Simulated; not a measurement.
## Abstraction of Cl: C2H5AlCl2 + SiH(CH3)Cl → C2H5AlCl + SiH(CH3)Cl2

Species: C2H5AlCl2 (ethylaluminum dichloride) `C[CH2][Al]([Cl])[Cl]`, singlet; SiH(CH3)Cl, doublet; C2H5AlCl `C[CH2][Al][Cl]`, doublet; SiH(CH3)Cl2 (methyldichlorosilane), singlet. A radical takes Cl: the energy is the difference in strength between the Al–Cl bond broken and the Si–Cl bond made.

Shapes, held fixed at every level: PBE0-D4/def2-TZVP. Flexible molecules stand in one conformer, not always the lowest. Programs: an electronic-structure code. Electronic energies: no zero-point or thermal term.

```
                level                    kind  ΔE (kJ/mol)  less CCSD(T)/CBS estimate core time (sum over the molecules)
       MP2/def2-TZVPP     perturbation theory        +21.8                       -2.1                                  –
        HF/def2-TZVPP            Hartree–Fock        +31.6                       +7.7                                  –
  B3LYP-D4/def2-TZVPP           global hybrid        +22.8                       -1.1                               56 s
r2SCAN0-D4/def2-TZVPP           global hybrid        +26.1                       +2.2                               64 s
   wB97M-V/def2-TZVPP  range-separated hybrid        +22.7                       -1.2                            2.1 min
   CCSD(T)/def2-TZVPP   coupled cluster or CI        +25.6                       +1.7                             10 min
 CCSD(T)/CBS estimate   coupled cluster or CI        +23.9                        0.0                             13 min
```

The highest level, CCSD(T)/CBS estimate, gives ΔE = +23.9 kJ/mol; the levels span +21.8 to +31.6. The column of differences is taken from that level and isn't an error. No measured value is set beside it here. Open shells run unrestricted. The CBS estimate extrapolates MP2 from def2-TZVPP and def2-QZVPP and adds CCSD(T) − MP2 in the triple-zeta set, cores frozen. Core time is wall time times threads, on shared x86 and Arm servers, and rough.

Time and hardware: 19 of the runs behind this (inputs of 7 to 10 atoms) needed 3 s to 3.2 min of wall time each (median 10 s), on 2 to 4 threads of AMD EPYC 7R13 or Intel Xeon Platinum 8259CL (where recorded), plus one NVIDIA H100 GPU for 2 of the runs. Of these: r2SCAN0-D4/def2-TZVPP single point (4 runs), 4.9 to 10 s each on 2 to 4 threads; PBE0-D4/def2-TZVP vibrational analysis (3 runs), 68 s to 3.2 min each on 2 to 4 threads. The times give a sense of scale, and aren't a controlled comparison. Some hosts and some GPUs were shared with other jobs. The program was a development build.
